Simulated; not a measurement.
The numbers below are computed, except where a source is named.
All-electron atom: the argon ion Ar+ in [Ne] 3s2 3p5. Code: a radial shooting solver on a logarithmic mesh with Libxc functionals. Model: non-relativistic Kohn-Sham, XLYP, spin-polarised, spherical densities, point nucleus; open shells are filled with parallel spins first.

Unscreened Slater integrals over Kohn-Sham orbitals (hartree). They are taken over the spin-up orbitals.

| integral | value |
|---|---|
| F0(3p,3p) | 0.58465 |
| F2(3p,3p) | 0.29213 |
| F0(3p,3s) | 0.61836 |
| G1(3p,3s) | 0.40839 |
| F0(3p,2p) | 0.80147 |
| F2(3p,2p) | 0.13863 |
| G0(3p,2p) | 0.054713 |
| G2(3p,2p) | 0.055252 |
| F0(3s,3s) | 0.65818 |
| F0(3s,2p) | 0.87796 |
| G1(3s,2p) | 0.066486 |
| F0(2p,2p) | 2.4292 |
| F2(2p,2p) | 1.1305 |

Derived for the open shells (J is the average intra-shell exchange parameter used in DFT+U). 3p: J = F2/5 = 0.05843 hartree.

Cost: the calculation behind this took 0.17 s of wall time on one thread (processor not recorded).
